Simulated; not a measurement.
U II, 91 electrons, occupied as [Xe] 4f14 5d10 5f3 6s1 6p6 7s2 6f1 (not the ground configuration).

Method: Dirac Kohn-Sham, LDA (Slater exchange, Perdew-Wang correlation), spin-unpolarised, spherical densities, point nucleus; open shells are shared between the two j in proportion to 2j + 1; computed with a radial shooting solver on a logarithmic mesh with Libxc functionals.

Energy parts (hartree):
part                       energy
total                 -28066.4606
kinetic                34434.7071
electron-nucleus      -72455.7286
Hartree                10418.3487
exchange-correlation    -463.7878

Orbitals (lengths in bohr, moments of r in powers of bohr):
orbital      occ.  eigenvalue (hartree)   <1/r>      <r>      <r^2>
1s1/2           2             -4254.348   123.0  0.01364  0.0002616
2s1/2           2             -795.0643   31.06  0.05652   0.003856
2p1/2           2             -766.6894   30.95  0.04577   0.002658
2p3/2           4             -626.0896   22.78  0.05601   0.003823
3s1/2           2             -201.1227   11.29   0.1472    0.02496
3p1/2           2             -188.2368   11.19   0.1383    0.02242
3p3/2           4             -155.8443   9.026   0.1567    0.02855
3d3/2           4             -135.4393   8.932   0.1351    0.02142
3d5/2           6             -128.8662   8.497   0.1405    0.02305
4s1/2           2             -51.65922   4.840   0.3201     0.1158
4p1/2           2             -45.86246   4.727   0.3184     0.1156
4p3/2           4             -37.40789   3.980   0.3551     0.1433
4d3/2           4             -28.17535   3.802   0.3518     0.1427
4d5/2           6             -26.62108   3.648   0.3628     0.1515
4f5/2           6             -14.47644   3.382   0.3521     0.1453
4f7/2           8             -14.07149   3.325   0.3575     0.1497
5s1/2           2             -11.95429   2.150   0.6671     0.4978
5p1/2           2              -9.70147   2.037   0.6942     0.5413
5p3/2           4              -7.68801   1.759   0.7738     0.6721
5d3/2           4              -4.39549   1.537   0.8668     0.8533
5d5/2           6              -4.09686   1.480   0.8949     0.9094
6s1/2           1              -2.31801  0.9188    1.453      2.354
6p1/2           2              -1.64962  0.8204    1.610      2.904
6p3/2           4              -1.29499  0.7098    1.822      3.721
5f5/2     1.28571              -0.70074  0.9714    1.358      2.223
5f7/2     1.71429              -0.66659  0.9493    1.389      2.330
6d3/2           0              -0.52553  0.5070    2.515      7.208
7s1/2           2              -0.50024  0.3767    3.380      12.73
6d5/2           0              -0.49444  0.4867    2.612      7.775
7p1/2           0              -0.34721  0.3171    3.994      17.84
7p3/2           0              -0.29374  0.2802    4.493      22.57
6f5/2    0.428571              -0.09617  0.1678    7.305      61.02
6f7/2    0.571429              -0.09546  0.1662    7.377      62.14

The highest occupied level is 6f7/2 at -2.597 eV. The configuration is held as typed, so some empty levels lie below it. The density falls to 0.001 e/bohr^3 at r = 5.07 bohr.

Timing: the run behind this took 0.26 s on one thread (processor not recorded).
